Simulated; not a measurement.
Reactions of `C=N[SiH](O)[GaH2]`.

Calculated with an electronic-structure code (gas phase, PBE0-D4/def2-TZVP geometries, no zero-point term in ΔE). CCSD(T)/CBS is the MP2 limit (def2-TZVPP, def2-QZVPP) plus CCSD(T) − MP2 in def2-TZVPP, frozen cores. For As, Br, Ga, Se outer-core shells are correlated without core-valence functions, which leaves a few kJ/mol of doubt a bond. Scalar relativity is left out up to krypton. One conformer a species, not always the lowest.

Order these by ΔE at CCSD(T)/CBS, lowest first. (An estimate is asked.)
A. `C=N[SiH](O)[GaH2]` + `OC(O)[SiH3]` → `O[SiH]([SiH3])[GaH2]` + `C=NC(O)O`
B. `C=N[SiH](O)[GaH2]` + `ClBBr` → `C=N[SiH](O)Br` + `Cl[BH][GaH2]`
C. `C=N[SiH](O)[GaH2]` + `NC(=O)S` → `C=N[SiH](N)O` + `O=[C](S)[GaH2]`
D. `C=N[SiH](O)[GaH2]` + `CC[SeH]` → `C[SiH](O)[GaH2]` + `C=NC[SeH]`
E. `C=N[SiH](O)[GaH2]` + `N[AsH2]` → `[GaH2][AsH2]` + `C=N[SiH](N)O`

E (-1.84 eV), C (-0.54 eV), B (-0.13 eV), A (+0.33 eV), D (+0.64 eV).

Largest T1 diagnostic: 0.017, for `O=[C](S)[GaH2]`.

Wall times of runs on species here: CCSD(T)/def2-TZVPP single point (15 runs), 6.5 s to 12 min each. They ran on 2 to 4 threads of various AMD EPYC, Arm Neoverse and Intel Xeon processors (where recorded), plus one NVIDIA H100 GPU for one of the runs. Some shared hosts and GPUs; development build.
